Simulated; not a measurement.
Values are calculated unless marked as measured or tabulated.
Kinetic energies: the exact non-interacting value of the Kohn-Sham orbitals and orbital-free approximations, as 100 (|E| - |E exact|)/|E exact|, negative where the magnitude is too small. Species: Tl2+ [Xe] 4f14 5d10 6s1; Zn [Ar] 3d10 4s2; Ni25+ [He] 2s1; Se4+ [Ar] 3d10 4s2; Ac29+ [Kr] 4d10 4f14. Level of theory: non-relativistic Kohn-Sham, exchange-only PBE, spin-polarised, spherical densities, point nucleus (a radial shooting solver on a logarithmic mesh with Libxc functionals). Every spin shell is full or empty, so the densities are truly spherical. Functionals are evaluated on that one density, not self-consistently.

functional	Tl2+	Zn	Ni25+	Se4+	Ac29+
exact (hartree)	18959.8	1777.78	853.441	2395.83	23357.8
Thomas-Fermi	-4.60	-6.36	-9.95	-6.03	-4.51
LC94	+0.02	-0.11	+0.14	-0.01	+0.04
APBEK	+0.05	-0.02	+0.09	+0.07	+0.06
revAPBEK	+0.18	+0.22	+0.90	+0.30	+0.20
Perdew 92	-0.67	-0.86	+0.35	-0.75	-0.64
Thakkar	-0.78	-0.55	+0.31	-0.50	-0.78
Pearson	-0.83	-1.29	-4.09	-1.14	-0.82
PG1	+12.34	+18.47	+47.32	+17.68	+12.28
DePristo-Kress	-0.20	-0.19	-0.17	-0.11	-0.18

Run times: 5 timed runs behind this took 0.07 to 0.3 s of wall time each (median 0.19 s), on one thread (processor not recorded).
